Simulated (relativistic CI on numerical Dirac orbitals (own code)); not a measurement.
**Line list: Electric-dipole lines, Fm⁸²⁺**

Method of calculation: Dirac-Coulomb-Breit CI, orbitals from a KLI potential per configuration, QED by a radiative potential, unscaled Slater integrals (own radial code, finite nucleus).

CI space (outside the closed core [Ne]): 3s2 3p6, 3s2 3p5 3d, 3s 3p6 3d, 3s2 3p5 4s, 3s2 3p5 4p, 3s2 3p5 4d, 3s2 3p5 4f, 3s 3p6 4s, 3s 3p6 4p, 3p6 3d 4p, 3s 3p6 4d, 3s 3p6 4f, 3s2 3p5 5s, 3s2 3p5 5p, 3s2 3p5 5d, 3s2 3p5 5f, 3s2 3p5 5g, 3s 3p6 5s, 3s2 3p5 6s, 3s2 3p5 6p, 3s 3p6 5p, 3s2 3p5 6d, 3p6 3d2, 3p5 3d3, 3p5 3d2 4s, 3p5 3d2 4p, 3p5 3d2 4d, 3p5 3d2 4f, 3p6 3d 4s, 3p5 3d 4s2, 3p5 3d 4s 4p, 3p5 3d 4s 4d, 3p5 3d 4s 4f. Double excitations out of closed p, d and f shells are left out; levels of such configurations are missing from the list, as are those of other unlisted configurations, and high levels can miss mixing partners. These lack a partner that the ground configuration has and come out too high: 3s2 3p5 5s, 3s2 3p5 5p, 3s2 3p5 5d, 3s2 3p5 5f, 3s2 3p5 5g.

| λ vac (nm) | Lower | Upper | A (s⁻¹) | gf | Branching (%) |
| --- | --- | --- | --- | --- | --- |
| 0.21779 | 3s2 3p6 1S_0 [1] | 3s2 3p5 4d 1P°_1 [101] | 7.75e+14 | 1.65e+00 | 99.9 |
| 0.22669 | 3s2 3p5 3d 3F°_2 [10] | 3s2 3p5 4f 3G_3 [171] | 7.63e+14 | 4.12e+00 | 93.7 |
| 0.22702 | 3s 3p6 3d 3D_1 [14] | 3s 3p6 4f 3F°_2 [189] | 6.85e+14 | 2.65e+00 | 77.8 |
| 0.22721 | 3s2 3p5 3d 3P°_1 [3] | 3s2 3p5 4f 3D_2 [105] | 4.70e+14 | 1.82e+00 | 56.8 |
| 0.22733 | 3s 3p6 3d 3D_2 [15] | 3s 3p6 4f 3F°_3 [190] | 7.55e+14 | 4.09e+00 | 84.9 |
| 0.22737 | 3s2 3p5 3d 3D°_2 [5] | 3s2 3p5 4f 3F_3 [106] | 6.07e+14 | 3.29e+00 | 74.3 |
| 0.22740 | 3s2 3p5 3d 3F°_3 [4] | 3s2 3p5 4f 3G_4 [104] | 7.57e+14 | 5.28e+00 | 93.5 |
| 0.22864 | 3s2 3p5 3d 3D°_1 [11] | 3s2 3p5 4f 3F_2 [172] | 6.65e+14 | 2.61e+00 | 82.6 |
| 0.23838 | 3s2 3p5 3d 3P°_2 [12] | 3s2 3p5 4f 3D_3 [175] | 7.41e+14 | 4.42e+00 | 95.0 |
| 0.23857 | 3s2 3p5 3d 3F°_3 [13] | 3s2 3p5 4f 3G_4 [176] | 7.70e+14 | 5.91e+00 | 100.0 |
| 0.23859 | 3s 3p6 3d 3D_3 [16] | 3s 3p6 4f 3F°_4 [194] | 7.70e+14 | 5.91e+00 | 90.9 |
| 0.23875 | 3s2 3p5 3d 3F°_4 [6] | 3s2 3p5 4f 3G_5 [107] | 7.68e+14 | 7.22e+00 | 100.0 |
| 0.23880 | 3s2 3p5 3d 1D°_2 [7] | 3s2 3p5 4f 1F_3 [108] | 6.41e+14 | 3.83e+00 | 81.9 |
| 0.23921 | 3s2 3p5 3d 3D°_3 [8] | 3s2 3p5 4f 3F_4 [109] | 6.88e+14 | 5.31e+00 | 89.2 |
| 0.23924 | 3s 3p6 3d 1D_2 [17] | 3s 3p6 4f 1F°_3 [196] | 7.36e+14 | 4.42e+00 | 88.1 |
| 0.24097 | 3s2 3p5 3d 1P°_1 [9] | 3s2 3p5 4f 1D_2 [110] | 6.19e+14 | 2.69e+00 | 80.9 |
| 0.56183 | 3s2 3p5 4f 3G_5 [107] | 3s2 3p5 5g 3H°_6 [217] | 2.11e+14 | 1.30e+01 | 97.9 |
| 0.62436 | 3s2 3p6 1S_0 [1] | 3s2 3p5 3d 3D°_1 [11] | 4.83e+13 | 8.47e-01 | 99.9 |
| 0.64271 | 3s2 3p5 3d 3F°_3 [4] | 3s 3p6 3d 3D_2 [15] | 5.56e+13 | 1.72e+00 | 70.1 |
| 0.64306 | 3s2 3p5 3d 3F°_4 [6] | 3s 3p6 3d 3D_3 [16] | 5.09e+13 | 2.21e+00 | 64.9 |

Terms are leading LS components. Brackets give the number of a level in order of energy, since labels repeat. The list gives strong lines, with weight on those to low levels, without lines whose two gauges differ by over a factor of 2.5, among the lowest 400 of 2050 levels, so that lines to higher ones, which can be the strongest, are missing. Levels whose partners in the same complex of configurations lie outside the list can be far off, and so can their lines. Rates are taken at the computed energies, electric ones in the length gauge.

At this charge energies of transitions that change n are usually good to better than 1 %, and those within a shell (Δn = 0) to a few per cent.

Question: From the table, what is the radiative lifetime of 3s2 3p5 4d 1P°_1?

Answer: The listed rates from this level add up to about 7.75e+14 s⁻¹, 100 % of its decay; with all channels τ = 1.29e-15 s.

LS names give the leading component of a level, which can be under half, so a name can repeat, a term be missing and a line seem to break the LS rules.

Time and hardware: the run behind this needed 2.7 s of wall time on one thread of Intel Xeon 6975P-C (Granite Rapids). The host was shared with other jobs.
